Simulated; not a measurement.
Results of a calculation; reference values are marked as such.
The table gives one normalised radial function P(r) = r R(r) of Pa23+ in [Xe] 4f14 (r in bohr). Level of theory: non-relativistic Kohn-Sham, LDA (Slater exchange, Perdew-Wang correlation), spin-unpolarised, spherical densities, point nucleus; relativity is left out, which matters for an element this heavy (a radial shooting solver on a logarithmic mesh with Libxc functionals).

r             P
0.001585  0.0000
0.002365  0.0000
0.0035    0.0000
0.005221  0.0000
0.007726  0.0001
0.01153   0.0005
0.0172    0.0022
0.02545   0.0089
0.03796   0.0340
0.05618   0.1133
0.08382   0.3316
0.124     0.7749
0.1851    1.4014
0.2761    1.7784
0.4086    1.4674
0.6095    0.6995
0.902     0.1614
1.346     0.0116
1.991     0.0002

Which n and l does it have? It may be an empty orbital.

Answer. n = 4, l = 3: the number of nodes gives n - l - 1 = 0, the rise at small r (about r^(l+1)) gives l, and the extent must fit the shell. The curve is that of 4f. 4f: eigenvalue -903.70 eV, 0 radial nodes, <r> = 0.349 bohr, 90 % of the charge inside 0.537 bohr.

The run behind this took 0.09 s on one thread (processor not recorded).
